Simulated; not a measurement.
Species: C₅H₆N, SMILES `C1=CC[N+]C=C1` with one electron added (charge 0, multiplicity 2).

Q: Give a relaxed geometry from PBE0-D4/def2-TZVP run with an electronic-structure code.

A: One answer among several that fit: the end point of this relaxation, one of several conformers (outside a Z-matrix the atoms follow the SMILES, hydrogens last).
Bonded distances (Å): C1–C2 1.358, C1–C6 1.404, C1–H7 1.085, C2–C3 1.486, C2–H8 1.085, C3–N4 1.440, C3–H9 1.104, C3–H10 1.104, N4–C5 1.291, C5–C6 1.420, C5–H11 1.090, C6–H12 1.082. Bond angles (°): C2–C1–C6 119.2, C2–C1–H7 120.6, C6–C1–H7 120.2, C1–C2–C3 120.6, C1–C2–H8 121.2, C3–C2–H8 118.3, C2–C3–N4 117.8, C2–C3–H9 110.0, C2–C3–H10 110.0, N4–C3–H9 107.6, N4–C3–H10 107.6, H9–C3–H10 102.7, C3–N4–C5 118.1, N4–C5–C6 125.7, N4–C5–H11 116.0, C6–C5–H11 118.3, C1–C6–C5 118.6, C1–C6–H12 121.5, C5–C6–H12 119.9.
